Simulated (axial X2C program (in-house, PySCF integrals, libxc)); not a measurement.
Excited states of RfS by EOM-EE-CCSD

Computed with an in-house all-electron X2C program for linear molecules (integrals from PySCF): two-component X2C with atomic mean-field Coulomb and Gaunt terms, Gaussian nuclei, basis Rf dyall-acv3z, S dyall-av3z with contracted cores.

R = 2.221 Å (near the PBE0 minimum at charge 0 of the determinant lowest at the starting distance; the state shown can have its own minimum elsewhere).

Hartree–Fock spinors of RfS (one of each Kramers pair; a window near the gap, which can cut inner shells):

```
  ω  occupied  ε (eV)                     character
3/2       yes  -28.25                     100% Rf f
1/2       yes  -22.88   64% S s, 12% Rf d, 10% Rf p
1/2       yes  -10.84    67% S p, 15% Rf s, 8% Rf d
1/2       yes   -9.46    64% S p, 20% Rf d, 6% Rf p
3/2       yes   -9.31    66% S p, 21% Rf d, 6% Rf f
1/2       yes   -7.81   48% Rf s, 23% Rf d, 12% S p
1/2        no   -0.11    64% Rf p, 29% Rf d, 4% S p
1/2        no    0.13  68% Rf p, 16% Rf s, 14% Rf d
3/2        no    0.16    81% Rf p, 16% Rf d, 3% S p
1/2        no    0.49             89% Rf p, 9% Rf d
1/2        no    0.64   61% Rf p, 31% Rf s, 6% Rf d
3/2        no    0.71    76% Rf p, 20% Rf d, 3% S p
```

Vertical excitation energies from the closed-shell determinant state of RfS:

```json
{"Ω": "0⁻", "excitation (eV)": "1.700", "cm⁻¹": "13711", "hole of the leading pair": "48% Rf sσ, 22% Rf dσ, 11% S pσ", "particle of the leading pair": "37% Rf pπ, 32% Rf dπ, 14% Rf dσ", "weight of the pair (for Ω = 0 its time-reversed partner can hold as much again)": "0.48", "singles weight": "0.97"}
{"Ω": "1", "excitation (eV)": "1.765", "cm⁻¹": "14232", "hole of the leading pair": "47% Rf sσ, 23% Rf dσ, 12% S pσ", "particle of the leading pair": "89% Rf dδ", "weight of the pair (for Ω = 0 its time-reversed partner can hold as much again)": "0.81", "singles weight": "0.97"}
{"Ω": "0⁺", "excitation (eV)": "1.856", "cm⁻¹": "14971", "hole of the leading pair": "47% Rf sσ, 23% Rf dσ, 12% S pσ", "particle of the leading pair": "42% Rf pπ, 38% Rf dπ, 9% Rf dσ", "weight of the pair (for Ω = 0 its time-reversed partner can hold as much again)": "0.48", "singles weight": "0.96"}
{"Ω": "2", "excitation (eV)": "1.980", "cm⁻¹": "15970", "hole of the leading pair": "45% Rf sσ, 24% Rf dσ, 13% S pσ", "particle of the leading pair": "86% Rf dδ", "weight of the pair (for Ω = 0 its time-reversed partner can hold as much again)": "0.78", "singles weight": "0.97"}
{"Ω": "1", "excitation (eV)": "2.001", "cm⁻¹": "16135", "hole of the leading pair": "46% Rf sσ, 23% Rf dσ, 12% S pσ", "particle of the leading pair": "29% Rf dπ, 29% Rf pπ, 20% Rf dσ", "weight of the pair (for Ω = 0 its time-reversed partner can hold as much again)": "0.72", "singles weight": "0.96"}
{"Ω": "3", "excitation (eV)": "2.468", "cm⁻¹": "19902", "hole of the leading pair": "47% Rf sσ, 23% Rf dσ, 12% S pσ", "particle of the leading pair": "94% Rf dδ", "weight of the pair (for Ω = 0 its time-reversed partner can hold as much again)": "0.97", "singles weight": "0.98"}
```

This point took 85 s on 1 thread of Arm Neoverse V1, with other jobs on the host.

Reference electrons by ω block (each with its −ω partner): 1/2: 34, 3/2: 17, 5/2: 7, 7/2: 2. 18 electrons of RfS correlated (inner shells frozen), 84 natural virtual spinors (a truncated set); levels can be off by some tenths of an eV. Roots sought by Ω: (0: 5, 1: 4, 2: 3, 3: 1); the list ends where they run out and leaves out roots under 60 % singles weight. The solver can skip a root, and states that need a further excitation, which the method places far too high, are missing though they may lie low or lowest. T1 of the reference 0.021 (Lee–Taylor). Number of frozen shells: Rf 5 s, 4 p, 3 d, 2 f; S 2 s, 1 p.
